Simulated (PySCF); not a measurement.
Cf⁸²⁺ (californium, charge +82) across methods

[Ne] 3s2 3p4, high-spin 3P determinant. Calculation: PySCF 2.14, in an uncontracted even-tempered set (16 s from 30 bohr⁻², ratio 2.5; 10 p from 38 bohr⁻², ratio 2.5; 4 d from 150 bohr⁻², ratio 2.7; 4 f from 230 bohr⁻², ratio 2.7); the non-relativistic Hamiltonian (point nucleus).

```
method   E (hartree)  mean ε 3s β (eV)  mean ε 3p α (eV)  mean ε 3p β (eV)  Σ⟨r²⟩ (bohr²)   ⟨S²⟩
   LDA     -20945.80          -11392.9          -11223.7          -11195.0         0.1728  2.000
   UHF  -20957.04486          -11470.4          -11307.0          -11272.4         0.1728  2.000
  PBE0     -20957.25          -11415.3          -11247.5          -11217.8         0.1727  2.000
r2SCAN     -20957.64          -11400.4          -11234.3          -11202.7         0.1728  2.000
  BLYP     -20958.32          -11396.3          -11227.6          -11199.6         0.1727  2.000
 M06-L     -20957.20          -11399.3          -11234.5          -11200.7         0.1728  2.000
   PBE     -20957.07          -11396.1          -11227.1          -11199.0         0.1727  2.000
```

A non-relativistic calculation at this Z misses sizeable relativistic shifts. Spin-orbit coupling is strong in this species (close to jj coupling), so the high-spin LS determinant is a model state, not a physical level.
